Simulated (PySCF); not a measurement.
Someone meant to run PySCF with DF-MP2/def2-SVP on Cl$_{4}$Si, charge +1, doublet, at a GFN2-xTB geometry (a state made from the parent by changing its charge; the spin is typed, not shown lowest).

Here is a job for PySCF.
```python
from pyscf import gto, scf, mp

mol = gto.M(
    atom='''
Cl   -1.17675944   -1.25914369   -1.06870932
Si    0.00000000   -0.00000000    0.00000000
Cl   -0.84168720    1.84461449    0.03612806
Cl    0.18676864   -0.69503719    1.89588660
Cl    1.83167800    0.10956639   -0.86330534
''',
    basis='def2-svp',
    charge=1,
    spin=1,
    verbose=4,
)

mf = scf.UHF(mol)
mf = mf.density_fit(auxbasis='def2-universal-jkfit')
mf.kernel()

pt = mp.MP2(mf)
pt.kernel()
print('E(MP2) = %.10f' % pt.e_tot)
```

Output, abridged:

```
PySCF version 2.14.0

[INPUT] verbose = 4
[INPUT] num. atoms = 5
[INPUT] num. electrons = 81
[INPUT] charge = 1
[INPUT] spin (= nelec alpha-beta = 2S) = 1
[INPUT] symmetry False subgroup None
[INPUT] Mole.unit = angstrom
[INPUT] Symbol           X                Y                Z      unit          X                Y                Z       unit  Magmom
[INPUT]  1 Cl    -1.176759440000  -1.259143690000  -1.068709320000 AA   -2.223753056097  -2.379436725574  -2.019567921570 Bohr   0.0
[INPUT]  2 Si     0.000000000000   0.000000000000   0.000000000000 AA    0.000000000000   0.000000000000   0.000000000000 Bohr   0.0
[INPUT]  3 Cl    -0.841687200000   1.844614490000   0.036128060000 AA   -1.590558290552   3.485816191504   0.068272138812 Bohr   0.0
[INPUT]  4 Cl     0.186768640000  -0.695037190000   1.895886600000 AA    0.352941578257  -1.313429935487   3.582706437233 Bohr   0.0
[INPUT]  5 Cl     1.831678000000   0.109566390000  -0.863305340000 AA    3.461369768391   0.207050469557  -1.631410654475 Bohr   0.0

nuclear repulsion = 525.514000074436
number of shells = 40
number of NR pGTOs = 180
number of NR cGTOs = 90
basis = def2-svp
ecp = {}

******** <class 'pyscf.df.df_jk.DFUHF'> ********
method = DFUHF
initial guess = minao
damping factor = 0
level_shift factor = 0
DIIS = <class 'pyscf.scf.diis.CDIIS'>
diis_start_cycle = 1
diis_space = 8
diis_damp = 0
SCF conv_tol = 1e-09
SCF conv_tol_grad = None
SCF max_cycles = 50
direct_scf = False
number electrons alpha = 41  beta = 40
Set gradient conv threshold to 3.16228e-05
******** <class 'pyscf.df.df.DF'> ********
auxbasis = def2-universal-jkfit
init E= -2127.09785266563

cycle= 1 E= -2125.88717596901  delta_E= 1.21  |g|= 0.438  |ddm|= 1.81
cycle= 2 E= -2125.97649414629  delta_E= -0.0893  |g|= 0.259  |ddm|=  0.8
cycle= 3 E= -2126.01598707972  delta_E= -0.0395  |g|= 0.0376  |ddm|= 0.307
cycle= 4 E= -2126.01896357305  delta_E= -0.00298  |g|= 0.0203  |ddm|= 0.0964
cycle= 5 E= -2126.0208247472  delta_E= -0.00186  |g|= 0.0166  |ddm|= 0.074
cycle= 6 E= -2126.02302249578  delta_E= -0.0022  |g|= 0.0132  |ddm|= 0.103
cycle= 7 E= -2126.02500428408  delta_E= -0.00198  |g|= 0.00882  |ddm|= 0.128
cycle= 8 E= -2126.02577568299  delta_E= -0.000771  |g|= 0.00566  |ddm|= 0.0801
cycle= 9 E= -2126.02608067584  delta_E= -0.000305  |g|= 0.00414  |ddm|= 0.0472
cycle= 10 E= -2126.02621303845  delta_E= -0.000132  |g|= 0.00368  |ddm|= 0.0395
cycle= 11 E= -2126.02622892764  delta_E= -1.59e-05  |g|= 0.00418  |ddm|= 0.0234
cycle= 12 E= -2126.02621220607  delta_E= 1.67e-05  |g|= 0.0042  |ddm|= 0.00324
cycle= 13 E= -2126.02614523734  delta_E= 6.7e-05  |g|= 0.00226  |ddm|= 0.0342
cycle= 14 E= -2126.02612416159  delta_E= 2.11e-05  |g|= 0.00139  |ddm|= 0.025
cycle= 15 E= -2126.02613736818  delta_E= -1.32e-05  |g|= 0.00115  |ddm|= 0.00709
cycle= 16 E= -2126.02615339041  delta_E= -1.6e-05  |g|= 0.0009  |ddm|= 0.0113
cycle= 17 E= -2126.02616749888  delta_E= -1.41e-05  |g|= 0.000592  |ddm|= 0.014
cycle= 18 E= -2126.02617483541  delta_E= -7.34e-06  |g|= 0.000371  |ddm|= 0.0123
cycle= 19 E= -2126.02617649749  delta_E= -1.66e-06  |g|= 0.000189  |ddm|= 0.00688
cycle= 20 E= -2126.02617679949  delta_E= -3.02e-07  |g|= 0.000148  |ddm|= 0.0017
cycle= 21 E= -2126.02617700763  delta_E= -2.08e-07  |g|= 0.000134  |ddm|= 0.00108
cycle= 22 E= -2126.0261771581  delta_E= -1.5e-07  |g|= 0.00012  |ddm|= 0.000903
cycle= 23 E= -2126.02617748985  delta_E= -3.32e-07  |g|= 9.6e-05  |ddm|= 0.00209
cycle= 24 E= -2126.02617776204  delta_E= -2.72e-07  |g|= 7.17e-05  |ddm|= 0.00235
cycle= 25 E= -2126.02617791863  delta_E= -1.57e-07  |g|= 4.62e-05  |ddm|= 0.00224
cycle= 26 E= -2126.02617797073  delta_E= -5.21e-08  |g|= 2.53e-05  |ddm|= 0.00153
cycle= 27 E= -2126.0261779779  delta_E= -7.17e-09  |g|= 2.01e-05  |ddm|= 0.000392
cycle= 28 E= -2126.02617798178  delta_E= -3.87e-09  |g|= 1.61e-05  |ddm|= 0.000174
cycle= 29 E= -2126.02617798613  delta_E= -4.36e-09  |g|= 1.25e-05  |ddm|= 0.000246
cycle= 30 E= -2126.02617798875  delta_E= -2.61e-09  |g|= 7.28e-06  |ddm|= 0.000242
cycle= 31 E= -2126.02617798967  delta_E= -9.21e-10  |g|= 4.33e-06  |ddm|= 0.000134
Extra cycle  E= -2126.02617798972  delta_E= -4.91e-11  |g|= 3.42e-06  |ddm|= 1.02e-05
converged SCF energy = -2126.02617798972  <S^2> = 0.78982409  2S+1 = 2.0394353

******** <class 'pyscf.mp.dfump2.DFUMP2'> ********
nocc = (np.int64(41), np.int64(40)), nmo = (90, 90)
E(DFUMP2) = -2126.68652705513  E_corr = -0.660349065415302
E(SCS-DFUMP2) = -2126.65908217188  E_corr = -0.632904182161349
E_corr(same-spin) = -0.1840554188504
E_corr(oppo-spin) = -0.476293646564902
E(MP2) = -2126.6865270551
```

Problem. Find the mistake and give the fix.

Solution. frozen was left out, so core electrons are correlated in a valence basis. The run ends without an error, but with the wrong result: -2126.68653 Eh against -2126.64136 Eh for the correct input (-28.34 kcal/mol). Signs: MP2 correlation energy -0.6603 Eh in place of -0.6152 Eh. Mend: frozen=25.
```diff
-pt = mp.MP2(mf)
+pt = mp.MP2(mf, frozen=25)
 pt.kernel()
```
